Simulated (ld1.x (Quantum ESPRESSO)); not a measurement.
Results of a calculation; reference values are marked as such.
# Pseudopotentials across the periodic table

Generated with ld1.x 7.5 (TM, RRKJ, ultrasoft, PAW), atompaw 4.2 or ONCVPSP 4.0.1. The cutoff is in Ry: for ld1.x and atompaw files where the sum of valence levels is converged to 10 mRy in a Bessel basis, for ONCV files where the hardest occupied wave has 1 mHa per electron of residual kinetic energy. The error is the largest all-electron minus pseudo excitation energy over each file’s own test configurations (ionisations up to +4, promotions, holes and added fractions of an electron), all of which were solved. The labels leave out finer settings (local radius, basis sizes, second energies), which also bear on the numbers. Spin-polarised tests are not counted. The rows are a selection from randomly drawn settings: files with unsolved tests, undetermined cutoffs or missed reference levels are left out.

A true bound ghost makes a file unfit for plane-wave use even where its test errors are small: the radial tests pick states by their node count and pass the ghost by.

```tsv
element	potential	cutoff (Ry)	largest error (meV)	bound ghosts
Sc	TM, revPBE, scalar-relativistic, rc 3.25/3.80/2.65 (spd), local s, core correction yes, reference 3d1 4s1.5 4p0.5	30	-162	none
Ga	PAW, revPBE, scalar-relativistic, rc 2.35/2.70/2.65 (spd), local smoothed, core correction yes, reference 4s2 4p0	6	-122	none
As	TM, PBEsol, scalar-relativistic, rc 1.30/1.40/1.10 (spd), local smoothed, core correction no, reference 4s2 4p3	55	-94	s
```

(1) Fill in the row for C: TM, LDA (PZ), non-relativistic, rc 0.80/2.16 (sp), local smoothed, core correction yes, reference 2s2 2p1.

(2) Fill in the row for Po: RRKJ, PBEsol, scalar-relativistic, rc 1.35/1.85 (sp), local s, core correction yes, reference 6s2 6p3.75.

Answers

(1) cutoff 100 Ry, largest error +395 meV, bound ghosts: none.

(2) cutoff 120 Ry, largest error -229 meV, bound ghosts: d.

Time and hardware: 5 timed runs behind this took 0.6 to 3.8 s of wall time each (median 1.9 s), on one thread (processor not recorded).
